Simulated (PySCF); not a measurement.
**Ra(CH3)2: from a saddle point downhill**

PySCF 2.14.0, RKS PBE, Ra CRENBL with ECP78, C def2-SVP, H def2-SVP; non-relativistic Hamiltonian with scalar-relativistic core potentials where named; density fitting; no spin-orbit coupling. Relaxed within the symmetry of its start, the geometry (D3d) is

```xyz
9

Ra    0.0000    0.0000    0.0000
C     0.0000    0.0000    2.9296
H    -0.8828   -0.5097    3.3928
H     0.8828   -0.5097    3.3928
H     0.0000    1.0194    3.3927
C     0.0000    0.0000   -2.9296
H    -0.8828    0.5097   -3.3928
H     0.8828    0.5097   -3.3928
H     0.0000   -1.0194   -3.3927
```

and its lowest harmonic modes are -153, -153, 6, 170, 170, 219 cm⁻¹ (negative: unstable; uncertain by 10 to 30 cm⁻¹). It was moved along the lowest mode and relaxed again.

(1) Where does it end, and how much lower?

(2) How do the contacts change?

(3) Is the end a minimum?

State: singlet.

Answers

(1) In C1, 0.775 eV lower, after 23 steps:
```xyz
9

Ra   -0.2692   -1.6436   -0.0007
C     0.0240    0.1179    2.0925
H    -0.7966    0.0654    2.8488
H     0.9721   -0.0308    2.6647
H     0.0469    1.1712    1.7274
C     0.0190    0.1142   -2.0964
H    -0.8350    0.8297   -2.1705
H     0.9282    0.7482   -1.9645
H     0.1121   -0.3642   -3.1012
```

(2) 
```json
{"contact": "Ra1–C2 (CH3)", "saddle (Å)": "2.930", "end (Å)": "2.751"}
{"contact": "Ra1–C6 (CH3)", "saddle (Å)": "2.930", "end (Å)": "2.750"}
```


(3) Probably not: 1 of the modes stay unstable (below −25 cm⁻¹), though so soft as to be near the noise; lowest modes -43, 35, 78, 291, 301, 310 cm⁻¹.

Cost: 4 timed runs behind this (inputs of 9 atoms) needed 25 s to 2.6 min of wall time each, on 2 threads of Arm Neoverse V1. The hosts were shared, so the times are rough.
